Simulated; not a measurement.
**Nudged elastic band run: C₂H₂I**

Input:

```yaml
crystal:
  periodic: [false, false, false]
  atoms:
    - { symbol: C, position_ang: [-0.747331, -0.619021, -0.286422] }
    - { symbol: C, position_ang: [-0.006882, 0.431013, -0.134353] }
    - { symbol: I, position_ang: [1.853849, 0.353169, 0.95339] }
    - { symbol: H, position_ang: [-0.84662, -1.677521, -0.064294] }
    - { symbol: H, position_ang: [-0.203116, 1.43866, -0.50972] }
magnetization:
  spin_polarized: true
  initial_magnetization: 1
basis:
  gaussian: { orbitals: def2-SVP }
hamiltonian:
  xc: pbe0
  dispersion: d4
neb:
  order_check: false
  images: 7
  f_tol: 0.03
  max_iterations: 33
  final_atoms:
    - { symbol: C, position_ang: [-0.55530651, -0.18871396, -0.28707326] }
    - { symbol: C, position_ang: [0.54993288, -0.38883986, 0.39852627] }
    - { symbol: I, position_ang: [2.1319038, 0.73885236, 1.01196263] }
    - { symbol: H, position_ang: [-1.24335908, -1.02486332, -0.46303305] }
    - { symbol: H, position_ang: [-0.8332711, 0.78986477, -0.70178159] }
  initial_path:
    images:
      - { positions_ang: [[-0.747331, -0.619021, -0.286422], [-0.006882, 0.431013, -0.134353], [1.853849, 0.353169, 0.95339], [-0.84662, -1.677521, -0.064294], [-0.203116, 1.43866, -0.50972]] }
      - { positions_ang: [[-0.71111051, -0.59311466, -0.23265783], [-0.04044859, 0.4430659, 0.05917264], [1.85054093, 0.43555785, 0.8937449], [-0.88796486, -1.57493337, -0.19825255], [-0.16111697, 1.21572428, -0.56340617]] }
      - { positions_ang: [[-0.67489002, -0.56720832, -0.17889365], [-0.07401518, 0.4551188, 0.25269828], [1.84723286, 0.5179467, 0.83409981], [-0.92930971, -1.47234575, -0.33221109], [-0.11911794, 0.99278856, -0.61709234]] }
      - { positions_ang: [[-0.63866954, -0.54130198, -0.12512948], [-0.10758177, 0.4671717, 0.44622391], [1.84392479, 0.60033555, 0.77445471], [-0.97065457, -1.36975812, -0.46616964], [-0.07711891, 0.76985285, -0.67077851]] }
      - { positions_ang: [[-0.60244905, -0.51539564, -0.07136531], [-0.14114836, 0.4792246, 0.63974955], [1.84061672, 0.6827244, 0.71480962], [-1.01199943, -1.2671705, -0.60012818], [-0.03511988, 0.54691713, -0.72446468]] }
      - { positions_ang: [[-0.59066341, -0.43372522, -0.1252923], [0.03162195, 0.26220849, 0.57944373], [1.91343849, 0.69675639, 0.78909787], [-1.06983934, -1.2065937, -0.5658544], [-0.23465768, 0.60765404, -0.71879391]] }
      - { positions_ang: [[-0.57887778, -0.3520548, -0.17921928], [0.20439226, 0.04519237, 0.51913791], [1.98626026, 0.71078838, 0.86338612], [-1.12767925, -1.14601691, -0.53158062], [-0.43419549, 0.66839095, -0.71312313]] }
      - { positions_ang: [[-0.56709214, -0.27038438, -0.23314627], [0.37716257, -0.17182374, 0.45883209], [2.05908203, 0.72482037, 0.93767438], [-1.18551916, -1.08544011, -0.49730683], [-0.63373329, 0.72912786, -0.70745236]] }
      - { positions_ang: [[-0.55530651, -0.18871396, -0.28707326], [0.54993288, -0.38883986, 0.39852627], [2.1319038, 0.73885236, 1.01196263], [-1.24335908, -1.02486332, -0.46303305], [-0.8332711, 0.78986477, -0.70178159]] }
```

Run as:

```bash
$ dft run input.yaml --threads 1 --pin off --max-ram 2048MiB --backend cpu --events-out ev --progress --plain --runs-dir out
```

Output, in part (warnings, iteration lines):

```
NEB end point (image 0): max|allowed force component| = 8.892e-3 eV/Å (the criterion of neb.relax_end_points is 1.000e-2)
NEB end point (image 8): max|allowed force component| = 9.460e-3 eV/Å (the criterion of neb.relax_end_points is 1.000e-2)
NEB iter   1: max|band force component| = 1.585e1 eV/Å  barrier→ = 3.8201 eV  barrier← = 3.8821 eV  Δτ_max = 0.1973 Å  (357 SCF iters)
NEB iter   2: max|band force component| = 3.421e0 eV/Å  barrier→ = 2.4337 eV  barrier← = 2.4957 eV  Δτ_max = 0.1972 Å  (291 SCF iters)
NEB iter   3: max|band force component| = 1.447e0 eV/Å  barrier→ = 2.0471 eV  barrier← = 2.1091 eV  Δτ_max = 0.1903 Å  (280 SCF iters)
NEB iter   4: max|band force component| = 2.392e0 eV/Å  barrier→ = 1.9560 eV  barrier← = 2.0180 eV  Δτ_max = 0.1047 Å  (287 SCF iters)
NEB iter   5: max|band force component| = 1.282e0 eV/Å  barrier→ = 1.8522 eV  barrier← = 1.9142 eV  Δτ_max = 0.2000 Å  (272 SCF iters)
NEB iter   6: max|band force component| = 1.880e0 eV/Å  barrier→ = 1.8485 eV  barrier← = 1.9105 eV  Δτ_max = 0.1009 Å  (285 SCF iters)
NEB iter   7: max|band force component| = 1.657e0 eV/Å  barrier→ = 1.8722 eV  barrier← = 1.9342 eV  Δτ_max = 0.1031 Å  (270 SCF iters)
NEB iter   8: max|band force component| = 1.168e0 eV/Å  barrier→ = 1.9248 eV  barrier← = 1.9868 eV  Δτ_max = 0.0996 Å  (270 SCF iters)
NEB iter   9: max|band force component| = 7.795e-1 eV/Å  barrier→ = 1.8518 eV  barrier← = 1.9137 eV  Δτ_max = 0.0999 Å  (259 SCF iters)
NEB iter  10: max|band force component| = 1.170e0 eV/Å  barrier→ = 1.8138 eV  barrier← = 1.8758 eV  Δτ_max = 0.0498 Å  (262 SCF iters)
NEB iter  11: max|band force component| = 6.168e-1 eV/Å  barrier→ = 1.7961 eV  barrier← = 1.8581 eV  Δτ_max = 0.0992 Å  (270 SCF iters)
NEB iter  12: max|band force component| = 5.002e-1 eV/Å  barrier→ = 1.7319 eV  barrier← = 1.7939 eV  Δτ_max = 0.0983 Å  (272 SCF iters)
NEB iter  13: max|band force component| = 7.694e-1 eV/Å  barrier→ = 1.5774 eV  barrier← = 1.6393 eV  Δτ_max = 0.0503 Å  (270 SCF iters)
NEB iter  14: max|band force component| = 6.138e-1 eV/Å  barrier→ = 1.4786 eV  barrier← = 1.5406 eV  Δτ_max = 0.0499 Å  (274 SCF iters)
NEB iter  15: max|band force component| = 1.793e0 eV/Å  barrier→ = 1.4232 eV  barrier← = 1.4852 eV  CI = image 4  Δτ_max = 0.0495 Å  (259 SCF iters)
NEB iter  16: max|band force component| = 1.664e0 eV/Å  barrier→ = 1.5476 eV  barrier← = 1.6095 eV  CI = image 4  Δτ_max = 0.1001 Å  (254 SCF iters)
NEB iter  17: max|band force component| = 1.371e0 eV/Å  barrier→ = 1.8275 eV  barrier← = 1.8895 eV  CI = image 4  Δτ_max = 0.0617 Å  (275 SCF iters)
NEB iter  18: max|band force component| = 1.309e0 eV/Å  barrier→ = 1.8627 eV  barrier← = 1.9247 eV  CI = image 4  Δτ_max = 0.1011 Å  (258 SCF iters)
NEB iter  19: max|band force component| = 1.294e0 eV/Å  barrier→ = 1.8079 eV  barrier← = 1.8699 eV  CI = image 4  Δτ_max = 0.0500 Å  (249 SCF iters)
NEB iter  20: max|band force component| = 2.883e-1 eV/Å  barrier→ = 1.7906 eV  barrier← = 1.8526 eV  CI = image 4  Δτ_max = 0.1017 Å  (247 SCF iters)
NEB iter  21: max|band force component| = 2.024e0 eV/Å  barrier→ = 1.7770 eV  barrier← = 1.8390 eV  CI = image 4  Δτ_max = 0.0503 Å  (260 SCF iters)
NEB iter  22: max|band force component| = 9.173e-1 eV/Å  barrier→ = 1.7656 eV  barrier← = 1.8276 eV  CI = image 4  Δτ_max = 0.0970 Å  (266 SCF iters)
NEB iter  23: max|band force component| = 2.033e0 eV/Å  barrier→ = 1.7625 eV  barrier← = 1.8245 eV  CI = image 4  Δτ_max = 0.0506 Å  (262 SCF iters)
NEB iter  24: max|band force component| = 6.961e-1 eV/Å  barrier→ = 1.7618 eV  barrier← = 1.8238 eV  CI = image 4  Δτ_max = 0.1005 Å  (251 SCF iters)
NEB iter  25: max|band force component| = 5.804e-1 eV/Å  barrier→ = 1.7615 eV  barrier← = 1.8235 eV  CI = image 4  Δτ_max = 0.0992 Å  (244 SCF iters)
NEB iter  26: max|band force component| = 8.379e-1 eV/Å  barrier→ = 1.7613 eV  barrier← = 1.8233 eV  CI = image 4  Δτ_max = 0.0501 Å  (227 SCF iters)
NEB iter  27: max|band force component| = 3.019e-1 eV/Å  barrier→ = 1.7612 eV  barrier← = 1.8232 eV  CI = image 4  Δτ_max = 0.0973 Å  (232 SCF iters)
NEB iter  28: max|band force component| = 1.337e0 eV/Å  barrier→ = 1.7612 eV  barrier← = 1.8231 eV  CI = image 4  Δτ_max = 0.0513 Å  (220 SCF iters)
NEB iter  29: max|band force component| = 5.739e-1 eV/Å  barrier→ = 1.7611 eV  barrier← = 1.8231 eV  CI = image 4  Δτ_max = 0.0752 Å  (227 SCF iters)
NEB iter  30: max|band force component| = 4.145e-1 eV/Å  barrier→ = 1.7611 eV  barrier← = 1.8231 eV  CI = image 4  Δτ_max = 0.1010 Å  (229 SCF iters)
NEB iter  31: max|band force component| = 6.930e-1 eV/Å  barrier→ = 1.7611 eV  barrier← = 1.8231 eV  CI = image 4  Δτ_max = 0.0505 Å  (219 SCF iters)
NEB iter  32: max|band force component| = 4.275e-1 eV/Å  barrier→ = 1.7611 eV  barrier← = 1.8231 eV  CI = image 4  Δτ_max = 0.0683 Å  (220 SCF iters)
NEB iter  33: max|band force component| = 6.474e-1 eV/Å  barrier→ = 1.7611 eV  barrier← = 1.8231 eV  CI = image 4  Δτ_max = 0.0332 Å  (218 SCF iters)
Error: NEB band did not converge after 33 iterations: max|band force component| = 6.47e-1 eV/Å (threshold 3.0e-2); raise `neb.max_iterations` in a new run, which can start from the last band evaluated (`neb.initial_path`, with `crystal.atoms` and `neb.final_atoms` set to its first and last images), …
```

It did not converge within its limit. The band didn't meet its force threshold, so its energies are provisional: the largest band force was still 0.65 eV/Å, and over the last iterations the top stayed at 1.76 eV.

Final band (atoms are numbered from 1 in the order of the input):

```json
{"image": "0", "path coordinate (Å)": "0.00", "energy (kJ/mol)": "0.0", "C2–H5 (Å)": "1.09", "C1–H5 (Å)": "2.14"}
{"image": "1", "path coordinate (Å)": "0.45", "energy (kJ/mol)": "10.1", "C2–H5 (Å)": "1.09", "C1–H5 (Å)": "2.13"}
{"image": "2", "path coordinate (Å)": "0.90", "energy (kJ/mol)": "12.5", "C2–H5 (Å)": "1.10", "C1–H5 (Å)": "2.18"}
{"image": "3", "path coordinate (Å)": "1.36", "energy (kJ/mol)": "75.8", "C2–H5 (Å)": "1.11", "C1–H5 (Å)": "1.81"}
{"image": "4", "path coordinate (Å)": "1.81", "energy (kJ/mol)": "169.9", "C2–H5 (Å)": "1.23", "C1–H5 (Å)": "1.36"}
{"image": "5", "path coordinate (Å)": "2.51", "energy (kJ/mol)": "26.0", "C2–H5 (Å)": "1.87", "C1–H5 (Å)": "1.10"}
{"image": "6", "path coordinate (Å)": "3.15", "energy (kJ/mol)": "12.7", "C2–H5 (Å)": "2.19", "C1–H5 (Å)": "1.11"}
{"image": "7", "path coordinate (Å)": "3.86", "energy (kJ/mol)": "32.9", "C2–H5 (Å)": "2.18", "C1–H5 (Å)": "1.11"}
{"image": "8", "path coordinate (Å)": "4.61", "energy (kJ/mol)": "-6.0", "C2–H5 (Å)": "2.12", "C1–H5 (Å)": "1.10"}
```

Time of the run: 33 min on 1 CPU thread of a shared host.
